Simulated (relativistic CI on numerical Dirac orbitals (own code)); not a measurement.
Computed by Dirac-Coulomb-Breit CI, orbitals from a KLI potential per configuration, model QED, unscaled Slater integrals (own radial code, finite nucleus).

CI space (outside the closed core [Ar] 3d10): 4s²4p², 4s4p³, 4s²4p4d, 4p⁴, 4s²4d², 4s²4p4f, 4s4p²4d, 4s²4f², 4s4p²4f, 4p²4d², 4s²4d4f, 4p³4d, 4s4p4d², 4p²4f², 4p³4f, 4s4p4d4f, 4s4p4f², 4p²4d4f, 4s²4d5s, 4s²4p5s, 4s²4f5s, 4s²4p5p, 4p³5s, 4s4p4d5s, 4s²4p5d, 4s4p²5s, 4s4p4f5s, 4p²4d5s, 4s²4p5f, 4s4p²5p, 4s²4p5g, 4p²4f5s, 4s4p²5d, 4s²5s², 4s4p²5f, 4s²4p6s. Levels of other configurations are missing.

At this charge energies of transitions that change n are usually good to better than 1 %, and those within a shell (Δn = 0) to a few per cent.

Outline of the computed level scheme of Th LIX. Lowest level of each configuration: 4s²4p² ³P0 at 0.000 eV; 4s4p³ ³P°2 at 410.840 eV; 4s²4p4d ³F°2 at 481.139 eV; 4s4p²4d ³D1 at 623.763 eV; 4s²4p4f ³G3 at 778.830 eV; 4p⁴ ³P2 at 847.765 eV.

Some strong electric-dipole decays among the lowest 45 levels: 4s²4p4d ³D°1 → 4s²4p² ³P0 (7.3e+12 s⁻¹); 4s4p²4d ³D2 → 4s4p³ ³P°2 (5.6e+12 s⁻¹); 4s²4p4d ³P°0 → 4s²4p² ³P1 (5.2e+12 s⁻¹); 4s²4p4d ³P°1 → 4s²4p² ³P1 (4.8e+12 s⁻¹); 4s²4p4d ³F°3 → 4s²4p² ¹D2 (4.5e+12 s⁻¹); 4s4p²4d ³D3 → 4s4p³ ³P°2 (4.2e+12 s⁻¹); 4s²4p4d ³D°2 → 4s²4p² ¹D2 (3.9e+12 s⁻¹); 4s4p²4d ³P1 → 4s4p³ ³P°2 (3.4e+12 s⁻¹).

LS names give the leading component of a level, which can be under half, so a name can repeat, a term be missing and a line seem to break the LS rules.

Run time: the run behind this needed 3.2 s on one thread (processor not recorded).
